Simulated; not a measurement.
Reactions of `FC([SiH3])[SiH2][SiH3]`.

Gas-phase electronic energies from the program, PBE0-D4/def2-TZVP geometries. CCSD(T)/CBS adds triple-zeta CCSD(T) − MP2 to the extrapolated MP2 energy (def2 sets, frozen cores). This one scheme is used for every species, atoms too. Functionals use def2-TZVPP. No spin–orbit coupling; open shells (•) take unrestricted orbitals. Spin–orbit coupling would lower the free atoms: a little for C, F, Si. For Ge outer-core shells are correlated without core-valence functions, so the limit isn't a true one: a few kJ/mol of doubt a bond, and 10 to 20 or more in all where bonds break to atoms. Scalar relativity is left out up to krypton. One conformer a species, not always the lowest.

```json
{"reaction": "`FC([SiH3])[SiH2][SiH3]` + `[OH][GeH3]` → `[OH][GeH2][SiH2][SiH3]` + `FC[SiH3]`", "B2PLYP (kJ/mol)": "-34", "CCSD(T)/CBS(def2) (kJ/mol)": "-33"}
{"reaction": "`FC([SiH3])[SiH2][SiH3]` → `F[SiH]([SiH3])C[SiH3]`", "B2PLYP (kJ/mol)": "-260", "CCSD(T)/CBS(def2) (kJ/mol)": "-264"}
{"reaction": "`FC([SiH3])[SiH2][SiH3]` + `NBO` → `NBO[SiH3]` + `FC[SiH2][SiH3]`", "B2PLYP (kJ/mol)": "-108", "CCSD(T)/CBS(def2) (kJ/mol)": "-101"}
{"reaction": "`FC([SiH3])[SiH2][SiH3]` → C• + F• + 9 H• + 3 Si•", "B2PLYP (kJ/mol)": "4309", "CCSD(T)/CBS(def2) (kJ/mol)": "4382"}
{"reaction": "`FC([SiH3])[SiH2][SiH3]` + `O[SiH2]N[SiH3]` → `O[SiH2]N[SiH2][SiH3]` + `FC[SiH2][SiH3]`", "B2PLYP (kJ/mol)": "-11", "CCSD(T)/CBS(def2) (kJ/mol)": "-11"}
{"reaction": "`FC([SiH3])[SiH2][SiH3]` + H–F → `F[SiH2]C(F)[SiH3]` + SiH₄", "B2PLYP (kJ/mol)": "-142", "CCSD(T)/CBS(def2) (kJ/mol)": "-128"}
{"reaction": "`FC([SiH3])[SiH2][SiH3]` + HCl → `FC([SiH3])[SiH2]Cl` + SiH₄", "B2PLYP (kJ/mol)": "-102", "CCSD(T)/CBS(def2) (kJ/mol)": "-95"}
{"reaction": "`FC([SiH3])[SiH2][SiH3]` + H₂O → `OC(F)[SiH2][SiH3]` + SiH₄", "B2PLYP (kJ/mol)": "31", "CCSD(T)/CBS(def2) (kJ/mol)": "44"}
{"reaction": "`FC([SiH3])[SiH2][SiH3]` + H₂ → `FC[SiH2][SiH3]` + SiH₄", "B2PLYP (kJ/mol)": "-43", "CCSD(T)/CBS(def2) (kJ/mol)": "-32"}
{"reaction": "`FC([SiH3])[SiH2][SiH3]` + CH₃SH → `CSC(F)[SiH3]` + disilane", "B2PLYP (kJ/mol)": "9", "CCSD(T)/CBS(def2) (kJ/mol)": "12"}
```

Largest T1 diagnostic: 0.013, for `FC([SiH3])[SiH2][SiH3]`.

Wall times of runs on species here (2 to 14 atoms): PBE0-D4/def2-TZVPP single point (21 runs), 0.05 to 4.6 s each on 2 to 4 threads, plus one NVIDIA H100 GPU for 3 of the runs; CCSD(T)/def2-TZVPP single point (21 runs), 0.1 s to 4.1 min each on 2 to 4 threads, plus one NVIDIA H100 GPU for 4 of the runs; PBE0-D4/def2-TZVP vibrational analysis (12 runs), 0.15 s to 3.4 min each on 2 to 4 threads; PBE0-D4/def2-TZVP relaxation (21 runs), 0.15 to 57 s each on 2 to 4 threads, plus one NVIDIA H100 GPU for 3 of the runs. They ran on various AMD EPYC, Arm Neoverse and Intel Xeon processors (where recorded). Some hosts and some GPUs were shared with other jobs. The program was a development build.
